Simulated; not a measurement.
Reactions of `CCB[SeH]`.

Calculated with an electronic-structure code (gas phase, PBE0-D4/def2-TZVP geometries, no zero-point term in ΔE). CCSD(T)/CBS is the MP2 limit (def2-TZVPP, def2-QZVPP) plus CCSD(T) − MP2 in def2-TZVPP, frozen cores. This one scheme is used for every species. Functionals use def2-TZVPP. B3LYP here is the variant with VWN-RPA as its local correlation; programs differ in this. For Se outer-core shells are correlated without core-valence functions, which leaves a few kJ/mol of doubt a bond. Scalar relativity is left out up to krypton. One conformer a species, not always the lowest.

| reaction | CCSD(T)/CBS(def2) (eV) |
| --- | --- |
| `CCB[SeH]` + `CC(C)S` → `CCC(C)(C)S` + `B[SeH]` | 0.30 |
| `CCB[SeH]` + `CO[SiH2]SC` → `CO[SiH2][SeH]` + `CCBSC` | ? |
| `CCB[SeH]` + H–F → `CCF` + `B[SeH]` | 0.83 |
| `CCB[SeH]` + H–F → `FB[SeH]` + ethane | -1.26 |
| `CCB[SeH]` + H₂S → `CCBS` + H₂Se | ? |
| `CCB[SeH]` + `C=COCO` → `OCOB[SeH]` + `C=CCC` | -1.45 |

(1) Fill in the missing values. (Estimate.)

Largest T1 diagnostic: 0.013, for `B[SeH]`.

## Answers

(1) Computed: `CCB[SeH]` + `CO[SiH2]SC` → `CO[SiH2][SeH]` + `CCBSC`: -0.04 eV; `CCB[SeH]` + H₂S → `CCBS` + H₂Se: -0.03 eV.

Wall times of runs on species here: PBE0-D4/def2-TZVP vibrational analysis (12 runs), 1.2 s to 4.3 min each. They ran on 2 to 4 threads of AMD EPYC 7R13 or Arm Neoverse V1 (where recorded), plus one NVIDIA H100 GPU for one of the runs. Some shared hosts and GPUs; development build.
